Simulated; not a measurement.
Program: an electronic-structure code. Geometries: PBE0-D4/def2-TZVP. ΔE: electronic, gas phase. CBS: MP2 limit from def2 TZ/QZ plus the TZ coupled-cluster correction, frozen cores. This one scheme is used for every species, atoms too. Functionals use def2-TZVPP. B3LYP here is the variant with VWN-RPA as its local correlation; programs differ in this. Open shells (•) are unrestricted, without spin–orbit coupling. Spin–orbit coupling would lower the free atoms: a little for C, S, Si. Each species was taken in one conformer, which may not be the lowest.

Consider the atomization: `CCS[SiH2]C` → 3 C• + 10 H• + S• + Si•.

| level | ΔE (kcal/mol) | difference from CCSD(T)/CBS |
| --- | --- | --- |
| r2SCAN-D4 | 1301.8 | 2.3 |
| ωB97X-V | 1303.7 | 4.2 |
| PBE | 1304.1 | 4.6 |
| PBE0 | 1295.0 | -4.5 |
| B3LYP | 1285.8 | -13.7 |
| HF/def2-TZVPP | 982.6 | -316.9 |
| MP2/def2-TZVPP | 1275.8 | -23.7 |
| CCSD/def2-TZVPP | 1254.3 | -45.2 |
| MP2/CBS(def2) | 1306.1 | 6.6 |
| CCSD/CBS(def2) | 1284.6 | -14.9 |
| CCSD(T)/CBS | 1299.5 | 0 |

Largest T1 diagnostic among the species: 0.012.

The D4 term adds +12.7 kcal/mol with B3LYP and +6.7 kcal/mol with PBE0; it sums over pairs of atoms, weighted by their polarisabilities, and B3LYP, whose exchange is more repulsive, gets the larger term. From PBE to PBE0 (25 % exact exchange), in def2-TZVPP and without D4, ΔE moves by −9.1 kcal/mol: exact exchange takes away binding that semilocal exchange gives to molecules.

For atomizations the MP2-based limit and the directly extrapolated one differ by several kJ/mol either way, and by 10 to 25 for some Ge, Se and Sn compounds, so smaller differences from it don't rank the levels.

Wall-clock times of runs on species here (15 atoms): PBE0-D4/def2-TZVPP single point, 2.1 s; r2SCAN-D4/def2-TZVPP single point, 2.9 s; wB97X-V/def2-TZVPP single point, 4.3 s; CCSD(T)/def2-TZVPP single point, 4.6 s; PBE0-D4/def2-TZVP relaxation, 26 s. They ran on one NVIDIA H100 GPU, with 2 threads of AMD EPYC 7R13. The hosts and some GPUs were shared, so the times are rough. The program was a development build.
